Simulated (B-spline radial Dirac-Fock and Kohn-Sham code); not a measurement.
Relativistic shifts of the levels of Md¹²⁺

System: the Md¹²⁺ ion, configuration [Xe] 4f14 5d10 5f7 6s2 6p2.

Both columns are ΔSCF binding energies of the configuration average from a radial finite-basis atomic code: non-relativistic Hartree-Fock with a point nucleus, and Dirac-Fock with a finite nucleus and the Coulomb interaction alone, averaged over the two j levels with weights 2j+1.

```csv
shell,Hartree-Fock (eV),Dirac-Fock (eV),shift (eV),shift (%)
1s,122836.0,146785.2,+23949.19,+19.50
2s,22047.9,28784.1,+6736.26,+30.55
2p,21377.8,23723.4,+2345.64,+10.97
3s,5955.3,7716.4,+1761.06,+29.57
3p,5621.8,6303.2,+681.38,+12.12
3d,5005.4,4974.5,-30.88,-0.62
4s,1773.3,2273.3,+500.00,+28.20
4p,1612.9,1800.5,+187.62,+11.63
4d,1314.9,1303.4,-11.52,-0.88
4f,897.2,841.2,-56.07,-6.25
5s,571.7,706.4,+134.67,+23.56
5p,502.5,548.4,+45.92,+9.14
5d,378.2,372.0,-6.20,-1.64
5f,229.6,217.0,-12.59,-5.48
6s,223.5,260.0,+36.48,+16.32
6p,200.9,212.6,+11.71,+5.83
```

Relativity binds 1s, 2s, 2p, 3s, 3p, 4s, 4p, 5s, 5p, 6s, 6p more strongly, among those listed most of all 2s in relative terms, and 3d, 4d, 4f, 5d, 5f more weakly, because the contracted s and p shells screen the nucleus better.

Values without a named source are computed, but for edge energies of neutral atoms, which are taken from tables.
